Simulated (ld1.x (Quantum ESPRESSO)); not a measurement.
Logarithmic derivatives: Si (Z = 14), ultrasoft

* Element: Si (Z = 14)
* Generator: ld1.x (Quantum ESPRESSO) 7.5
* Type: ultrasoft
* Functional: PBEsol
* Relativity: scalar-relativistic
* Frozen core: [He]
* Valence charge: 12
* Reference configuration: 2s2 2p6 3s2 3p2
* Partial waves: 2s (bound): rcut 0.80, rcutus 0.85 bohr; 3s (bound): rcut 0.80, rcutus 0.85 bohr; 2p (bound): rcut 0.80, rcutus 0.85 bohr; 3p (bound): rcut 0.80, rcutus 0.85 bohr; 3d channel at 2.75 Ry: rcut 0.80, rcutus 1.00 bohr
* Local potential: all-electron potential smoothed inside 0.70 bohr (lloc = -1)
* Core correction: none
* Augmentation charge: built from norm-conserving waves at rcut, not smoothed further

The phase is arctan(r·u′/u) with u = r·R(r), unwrapped; energies in Ry, scanned from -12 to 5 Ry. A pole is an energy at which the radial function vanishes at the test radius. The pseudo phase is shifted by a multiple of π to meet the all-electron one at the reference energy, and phase errors are pseudo minus all-electron; the curves can meet again beyond the range given. Levels narrower than the energy grid can be missing from the lists of poles.

| channel | radius (bohr) | reference energy (Ry) | poles, all-electron | poles, pseudo | unbroken range about the reference energy with phases within 0.05 rad | phase error 1 Ry above the reference energy (rad) |
| --- | --- | --- | --- | --- | --- | --- |
| s | 1.10 | -0.79 | -9.07 | -9.81, -6.42 | not even at the reference energy | +0.233 |
| p | 1.10 | -0.30 | -5.97 | -6.44, -2.78 | not even at the reference energy | +0.207 |
| d | 1.10 | 2.75 | none | none | not even at the reference energy | -0.170 |

A Bessel basis up to 400 Ry misses an occupied level by 3.21 Ry, so cutoffs and ghosts were not judged. The potential misses its own reference levels by up to 5.9 eV, so it is not fit for use.

Phases in the s channel:

```
E (Ry)  all-electron  pseudo
-12.00         0.841   3.549
-11.76         0.715   3.261
-11.52         0.524   2.893
-11.28         0.227   2.518
-11.04        -0.189   2.218
-10.80        -0.624   2.004
-10.56        -0.953   1.853
-10.32        -1.168   1.741
-10.08        -1.308   1.654
 -9.84        -1.403   1.580
 -9.60        -1.472   1.512
 -9.36        -1.523   1.443
 -9.12        -1.563   1.361
 -8.88        -1.596   1.245
 -8.64        -1.623   1.036
 -8.40        -1.645   0.516
 -8.16        -1.665  -0.515
 -7.92        -1.682  -1.074
 -7.68        -1.698  -1.287
 -7.44        -1.711  -1.395
 -7.20        -1.724  -1.460
 -6.96        -1.736  -1.505
 -6.72        -1.747  -1.539
 -6.48        -1.757  -1.565
 -6.24        -1.767  -1.587
 -6.00        -1.777  -1.605
 -5.76        -1.786  -1.621
 -5.52        -1.795  -1.635
 -5.28        -1.804  -1.648
 -5.04        -1.812  -1.659
 -4.80        -1.821  -1.670
 -4.56        -1.829  -1.679
 -4.32        -1.838  -1.688
 -4.08        -1.846  -1.697
 -3.84        -1.855  -1.705
 -3.60        -1.863  -1.713
 -3.36        -1.872  -1.720
 -3.12        -1.881  -1.727
 -2.88        -1.891  -1.734
 -2.64        -1.900  -1.741
 -2.40        -1.910  -1.747
 -2.16        -1.920  -1.754
 -1.92        -1.931  -1.760
 -1.68        -1.941  -1.766
 -1.44        -1.953  -1.773
 -1.20        -1.965  -1.779
 -0.96        -1.977  -1.785
 -0.72        -1.990  -1.791
 -0.48        -2.004  -1.797
 -0.24        -2.019  -1.804
  0.00        -2.034  -1.810
  0.24        -2.050  -1.816
  0.48        -2.068  -1.823
  0.72        -2.087  -1.829
  0.96        -2.107  -1.836
  1.20        -2.128  -1.843
  1.44        -2.151  -1.850
  1.68        -2.176  -1.857
  1.92        -2.203  -1.864
  2.16        -2.233  -1.871
  2.40        -2.265  -1.879
  2.64        -2.300  -1.887
  2.88        -2.338  -1.895
  3.12        -2.380  -1.903
  3.36        -2.426  -1.912
  3.60        -2.476  -1.921
  3.84        -2.532  -1.931
  4.08        -2.593  -1.941
  4.32        -2.660  -1.951
  4.56        -2.732  -1.962
  4.80        -2.811  -1.973
```

The run behind this took 1.6 s of wall time on one thread (processor not recorded).
